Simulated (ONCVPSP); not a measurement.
**S: ONCV pseudisation with PBE, non-relativistic reference atom.**

ONCVPSP 4.0.1 input, shortened (lines: element, Z, core and valence counts, functional; n l f; lmax; l rc ep ncon nbas qcut; lloc lpopt rc5 dvloc0; l nproj debl; icmod fcfact rcfact), PBE, non-relativistic:

```
  S 16.00    3    2        4      upf
    1    0    2.00
    2    0    2.00
    2    1    6.00
    3    0    2.00
    3    1    4.00
    2
    0    1.10    0.00    4    7    6.50
    1    1.40    0.00    4    9    6.70
    2    1.10    0.40    3    6    8.50
    2    5    1.10    0.00
    0    2    2.40
    1    2    1.80
    2    0    0.50
    1    0.30    0.00
```

All-electron outer shells of the reference configuration (PBE, non-relativistic, ld1.x):

```tsv
shell	level (eV)	outermost node (bohr)	outermost maximum (bohr)
2s	-210.43	0.13	0.39
2p	-156.49	–	0.33
3s	-17.14	0.60	1.42
3p	-7.02	0.58	1.61
```

**Question.** Is a potential produced?

**Answer.** No. ONCVPSP 4.0.1 stopped with "optimize: ERROR ps0norm > uunorm, code will stop": the continuity conditions at rc already need more norm inside rc than the all-electron wave has, so norm conservation cannot be met. It happened in the s channel.

Run time: the ONCVPSP run behind this lasted 0.24 s of wall time on one thread (processor not recorded).
